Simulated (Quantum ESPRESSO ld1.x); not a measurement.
The numbers below are computed, except where a source is named.
Pr22+, configuration [Kr] 4d1. Level of theory: Dirac Kohn-Sham, relativistic LDA (MacDonald-Vosko exchange, VWN5 correlation), spin-unpolarised, spherical densities, point nucleus; open shells are shared between the two j in proportion to 2j + 1 (ld1.x of Quantum ESPRESSO 7.5).

Unscreened Slater integrals over Kohn-Sham orbitals (hartree). Large and small components are both included.

| integral | value |
|---|---|
| F0(4d5/2,4d5/2) | 1.4628 |
| F2(4d5/2,4d5/2) | 0.75009 |
| F4(4d5/2,4d5/2) | 0.51006 |
| F0(4d5/2,4d3/2) | 1.4695 |
| F2(4d5/2,4d3/2) | 0.75305 |
| G2(4d5/2,4d3/2) | 0.75145 |
| G4(4d5/2,4d3/2) | 0.51101 |
| F0(4d5/2,4p3/2) | 1.4740 |
| F2(4d5/2,4p3/2) | 0.76117 |
| G1(4d5/2,4p3/2) | 0.95396 |
| G3(4d5/2,4p3/2) | 0.60870 |
| F0(4d5/2,4p1/2) | 1.4976 |
| G3(4d5/2,4p1/2) | 0.61851 |
| F0(4d5/2,4s1/2) | 1.5034 |
| G2(4d5/2,4s1/2) | 0.75536 |
| F0(4d3/2,4d3/2) | 1.4764 |
| F2(4d3/2,4d3/2) | 0.75625 |
| F0(4d3/2,4p3/2) | 1.4808 |
| F2(4d3/2,4p3/2) | 0.76412 |
| G1(4d3/2,4p3/2) | 0.95394 |
| G3(4d3/2,4p3/2) | 0.60942 |
| F0(4d3/2,4p1/2) | 1.5050 |
| G1(4d3/2,4p1/2) | 0.97999 |
| F0(4d3/2,4s1/2) | 1.5107 |
| G2(4d3/2,4s1/2) | 0.75835 |
| F0(4p3/2,4p3/2) | 1.4885 |
| F2(4p3/2,4p3/2) | 0.78113 |
| F0(4p3/2,4p1/2) | 1.5125 |
| G2(4p3/2,4p1/2) | 0.78758 |
| F0(4p3/2,4s1/2) | 1.5184 |
| G1(4p3/2,4s1/2) | 1.0298 |
| F0(4p1/2,4p1/2) | 1.5384 |
| F0(4p1/2,4s1/2) | 1.5444 |
| G1(4p1/2,4s1/2) | 1.0476 |
| F0(4s1/2,4s1/2) | 1.5511 |

The calculation behind this needed 1.4 s of wall time on one thread (processor not recorded).
